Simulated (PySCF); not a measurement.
H$_{4}$As$_{2}$F$_{4}$Ga$_{2}$, singlet, at a GFN2-xTB geometry (such geometries of metal compounds can be far from the true shape); DF-MN15/STO-3G (PySCF).

The PySCF input:
```python
from pyscf import gto, scf, dft

mol = gto.Mole()
mol.atom = '''
    Ga    1.26531324    1.17305256    0.54146804
    Ga   -0.96081441   -1.08955435   -0.41090801
    As    0.32204040    3.33058346    0.07443057
    H    -0.22281434    3.36374378    1.48172250
    H    -0.90975277    2.61474262   -0.38571392
    F     2.73892581    0.41405079    1.17682113
    F     0.72150626   -0.11475080   -1.06864127
    As   -0.84601771   -3.47434229   -0.41827585
    H    -1.55210633   -3.47678547    0.91491276
    H     0.47260851   -3.35986031    0.28907711
    F    -0.19809595   -0.14818381    1.27370445
    F    -2.14413035    0.18374569   -0.82638047
'''
mol.basis = 'sto-3g'
mol.verbose = 4
mol.build()

mf = dft.RKS(mol)
mf.xc = 'mn15'
mf = mf.density_fit(auxbasis='def2-universal-jkfit')
mf.kernel()
```

The log (banner, timings and long lists left out):

```
PySCF version 2.14.0

[INPUT] verbose = 4
[INPUT] num. atoms = 12
[INPUT] num. electrons = 168
[INPUT] charge = 0
[INPUT] spin (= nelec alpha-beta = 2S) = 0
[INPUT] symmetry False subgroup None
[INPUT] Mole.unit = angstrom
[INPUT] Symbol           X                Y                Z      unit          X                Y                Z       unit  Magmom
[...]
nuclear repulsion = 1945.3351638817
number of shells = 48
number of NR pGTOs = 288
number of NR cGTOs = 96
basis = sto-3g
ecp = {}

******** <class 'pyscf.df.df_jk.DFRKS'> ********
method = DFRKS
initial guess = minao
damping factor = 0
level_shift factor = 0
DIIS = <class 'pyscf.scf.diis.CDIIS'>
diis_start_cycle = 1
diis_space = 8
diis_damp = 0
SCF conv_tol = 1e-09
SCF conv_tol_grad = None
SCF max_cycles = 50
direct_scf = False
XC library pyscf.dft.libxc version 7.1.2
    S. Lehtola, C. Steigemann, M. J. T. Oliveira, and M. A. L. Marques,  SoftwareX 7, 1–5 (2018)
XC functionals = mn15
    H. S. Yu, X. He, S. L. Li, and D. G. Truhlar,  Chem. Sci. 7, 5032–5051 (2016)
    H. S. Yu, X. He, S. L. Li, and D. G. Truhlar,  Chem. Sci. 7, 5032–5051 (2016)
radial grids:
    Treutler-Ahlrichs [JCP 102, 346 (1995); DOI:10.1063/1.469408] (M4) radial grids

becke partition: Becke, JCP 88, 2547 (1988); DOI:10.1063/1.454033
pruning grids: <function nwchem_prune>
grids dens level: 3
symmetrized grids: False
atomic radii adjust function: <function treutler_atomic_radii_adjust>
small_rho_cutoff = 0
Set gradient conv threshold to 3.16228e-05
Initial guess from minao.
tot grids = 178936
******** <class 'pyscf.df.df.DF'> ********
auxbasis = def2-universal-jkfit
init E= -8600.65848592967
[...]
cycle= 1 E= -8610.52246713756  delta_E= -9.86  |g|= 0.879  |ddm|= 3.98
[...]
cycle= 2 E= -8556.97402934722  delta_E= 53.5  |g|=   12  |ddm|= 12.6
[...]
cycle= 3 E= -8604.47271084716  delta_E= -47.5  |g|= 5.67  |ddm|= 10.5
[...]
cycle= 4 E= -8607.13734012708  delta_E= -2.66  |g|=  4.1  |ddm|= 4.26
[...]
cycle= 5 E= -8610.79163078981  delta_E= -3.65  |g|= 0.868  |ddm|= 3.55
[...]
cycle= 6 E= -8610.99907368457  delta_E= -0.207  |g|= 0.404  |ddm|= 1.33
[...]
cycle= 7 E= -8611.0446928599  delta_E= -0.0456  |g|= 0.13  |ddm|= 0.541
[...]
cycle= 8 E= -8611.05032219341  delta_E= -0.00563  |g|= 0.0644  |ddm|=  0.3
[...]
cycle= 9 E= -8611.05203691453  delta_E= -0.00171  |g|= 0.0113  |ddm|= 0.118
[...]
cycle= 10 E= -8611.052107701  delta_E= -7.08e-05  |g|= 0.00519  |ddm|= 0.0283
[...]
cycle= 11 E= -8611.05212884467  delta_E= -2.11e-05  |g|= 0.00242  |ddm|= 0.0155
[...]
cycle= 12 E= -8611.05213989848  delta_E= -1.11e-05  |g|= 0.00156  |ddm|= 0.0126
[...]
cycle= 13 E= -8611.05214956457  delta_E= -9.67e-06  |g|= 0.00078  |ddm|= 0.0193
[...]
cycle= 14 E= -8611.05215111646  delta_E= -1.55e-06  |g|= 0.000411  |ddm|= 0.00776
[...]
cycle= 15 E= -8611.05215144225  delta_E= -3.26e-07  |g|= 0.000225  |ddm|= 0.00368
[...]
cycle= 16 E= -8611.05215149117  delta_E= -4.89e-08  |g|= 0.000151  |ddm|= 0.000981
[...]
cycle= 17 E= -8611.05215152728  delta_E= -3.61e-08  |g|= 4.97e-05  |ddm|= 0.00107
[...]
cycle= 18 E= -8611.05215153315  delta_E= -5.87e-09  |g|= 3.08e-05  |ddm|= 0.000397
[...]
cycle= 19 E= -8611.05215153507  delta_E= -1.92e-09  |g|= 1.99e-05  |ddm|= 0.000236
[...]
cycle= 20 E= -8611.05215153569  delta_E= -6.22e-10  |g|= 1.5e-05  |ddm|= 0.000148
[...]
Extra cycle  E= -8611.05215153548  delta_E= 2.13e-10  |g|= 3.43e-05  |ddm|= 9.35e-05
converged SCF energy = -8611.05215153548
```
